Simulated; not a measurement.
Coulomb parameter of the 5f shell of the thorium ion Th2+ in the model configuration [Rn] 5f1 6d1, as a second difference U = [E(n + 0.5) + E(n - 0.5) - 2 E(n)] / (0.5)^2 with all orbitals relaxed. "Bare": the charge of the atom changes with n. "Screened": the 6d shell takes up the change at fixed total charge, which measures U(5f,5f) + U(6d,6d) - 2 U(5f,6d). Method: Dirac Kohn-Sham, PBEsol, spin-unpolarised, spherical densities, point nucleus; open shells are shared between the two j in proportion to 2j + 1; computed with a radial shooting solver on a logarithmic mesh with Libxc functionals.

case              configuration  E - E(n) (eV)
start              [Rn] 5f1 6d1          0.000
bare +0.5        [Rn] 5f1.5 6d1         -5.452
bare -0.5        [Rn] 5f0.5 6d1          8.231
screened +0.5  [Rn] 5f1.5 6d0.5          0.243
screened -0.5  [Rn] 5f0.5 6d1.5          0.151

U(bare) = 11.117 eV, U(screened by 6d) = 1.574 eV.

Timing: 5 timed runs behind this needed 0.3 to 0.32 s of wall time each (median 0.31 s), on one thread (processor not recorded).
